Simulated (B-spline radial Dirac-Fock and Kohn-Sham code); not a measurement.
## Kohn-Sham estimates against Dirac-Fock for the levels of Bh

System: the Bh atom, configuration 1s2 2s2 2p6 3s2 3p6 3d10 4s2 4p6 4d10 4f14 5s2 5p6 5d10 5f14 6s2 6p6 6d6 7s1 (not the ground configuration).

The density-functional columns are spherical, spin-unpolarised Dirac-Kohn-Sham results without Breit or QED terms: −ε is minus the orbital energy of the initial state and ΔSCF the difference of two total energies. The reference in the last column comes from ΔSCF Dirac-Fock with Breit, self-energy and vacuum polarisation, finite nucleus, configuration average. All numbers are from a radial finite-basis atomic code, in eV; a selection of levels is shown. The Kohn-Sham columns are given as differences from the reference. For the 1s level of heavy atoms much of the gap between ΔSCF and the reference is the Breit and QED part, -1273.0 eV here; for other levels the error of the functional can be larger.

```tsv
level	LDA −ε − DF	LDA ΔSCF − DF	Dirac-Fock
K	+286.0	+1296.8	168840.2
L1	-172.3	+24.9	33782.0
L2	-57.5	+210.8	32736.8
L3	-156.3	+24.6	24454.2
M1	-132.7	-75.5	9012.0
M2	-97.8	-34.3	8528.0
M3	-107.2	-57.7	6532.6
M4	-80.3	-19.2	5797.5
M5	-85.7	-28.6	5440.6
N1	-80.8	-57.7	2541.6
N2	-66.7	-43.2	2311.7
N3	-65.4	-45.7	1749.6
N4	-48.8	-28.5	1393.9
N5	-48.5	-29.1	1298.8
N6	-26.2	-4.8	829.7
N7	-26.8	-5.9	803.0
O1	-33.3	-22.5	635.8
O2	-26.8	-16.2	535.4
O3	-30.0	-20.7	383.6
O4	-19.7	-10.9	236.1
O5	-19.7	-11.2	213.7
O6	-5.1	+2.2	41.89
O7	-5.2	+2.0	37.88
P2	-6.6	-0.8	71.36
P3	-5.9	-0.7	42.99
P4,5	-1.9	+2.0	6.01
Q1	-1.4	+1.9	8.60
```

Values without a named source are computed, but for edge energies of neutral atoms, which are taken from tables.
